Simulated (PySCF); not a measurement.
Finite-field polarisability of N (nitrogen, neutral)

[He] 2s2 2p3, high-spin 4S determinant. All numbers are calculated (PySCF 2.14, no relativity, point nucleus, in dyall-av3z). Frozen: 1s2. Energy changes in a uniform field (μhartree):

```
axis  F (au)        HF       MP2      CCSD   CCSD(T)
   x  0.0053   -99.997  -100.022  -100.643  -101.320
   x  0.0106  -400.154  -400.309  -402.796  -405.510
```

(1) Derive α along x at CCSD(T) from the two fields.

(2) And the mean polarisability at each level?

Results:

(1) With ΔE = −αF²/2 − γF⁴/24, α = −(16 ΔE(F) − ΔE(2F))/(6F²) = 7.213 bohr³.

(2) HF 7.119, MP2 7.120, CCSD 7.164, CCSD(T) 7.213 bohr³. Reference: 7.4 ± 0.2 bohr³ (recommended; Schwerdtfeger and Nagle, table of static dipole polarizabilities (2023 update)).
